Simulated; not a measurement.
Reactions of C2H7GaO2S, SMILES `C[O][Ga]([SH])[O]C`.

Computed with an electronic-structure code on PBE0-D4/def2-TZVP structures; ΔE is electronic, products minus reactants. CCSD(T)/CBS is the MP2 limit (def2-TZVPP, def2-QZVPP) plus CCSD(T) − MP2 in def2-TZVPP, frozen cores. This one scheme is used for every species. Functionals use def2-TZVPP. B3LYP here is the variant with VWN-RPA as its local correlation; programs differ in this. Open shells (•) are unrestricted, without spin–orbit coupling. Elements past krypton have def2 core potentials. For Br, Ga, In, W outer-core shells are correlated without core-valence functions, which leaves a few kJ/mol of doubt a bond. Scalar relativity is left out up to krypton. One conformer a species, not always the lowest.

```csv
reaction,B3LYP-D4 (kcal/mol),r2SCAN-D4 (kcal/mol),CCSD(T)/CBS(def2) (kcal/mol)
`C[O][Ga]([SH])[O]C` + `C[O][W](=[NH])(=[NH])[OH]` → `C[O][W](=[NH])(=[NH])[O]C` + `C[O][Ga]([OH])[SH]`,-3.0,-2.8,-2.9
`C[O][Ga]([SH])[O]C` + HBr → `C[O][Ga]([SH])[Br]` + CH₃OH,-18.7,-19.0,-18.8
`C[O][Ga]([SH])[O]C` + `O[CH2][ZnH]` → `CO[CH2][ZnH]` + `C[O][Ga]([OH])[SH]`,-7.1,-7.5,-8.0
`C[O][Ga]([SH])[O]C` → `C[O][Ga][O]C`• + `[SH]`•,82.1,84.1,90.5
`C[O][Ga]([SH])[O]C` + `CB(O)Br` → `CCB(O)Br` + `C[O][Ga]([OH])[SH]`,-8.2,-8.9,-10.7
`C[O][Ga]([SH])[O]C` + `[SH][In]([Cl])[Cl]` → `C[S][In]([Cl])[Cl]` + `C[O][Ga]([OH])[SH]`,-9.8,-10.7,-11.4
```

Largest T1 diagnostic: 0.020, for `C[O][W](=[NH])(=[NH])[OH]`.

Wall times of runs on species here (2 to 15 atoms): PBE0-D4/def2-TZVPP single point (15 runs), 0.5 to 11 s each on 2 to 4 threads, plus one NVIDIA H100 GPU for 2 of the runs; PBE0-D4/def2-TZVP vibrational analysis (13 runs), 3.5 s to 3.4 min each on 2 to 4 threads, plus one NVIDIA H100 GPU for 3 of the runs. They ran on various AMD EPYC and Arm Neoverse processors (where recorded). Some hosts and some GPUs were shared with other jobs. The program was a development build.
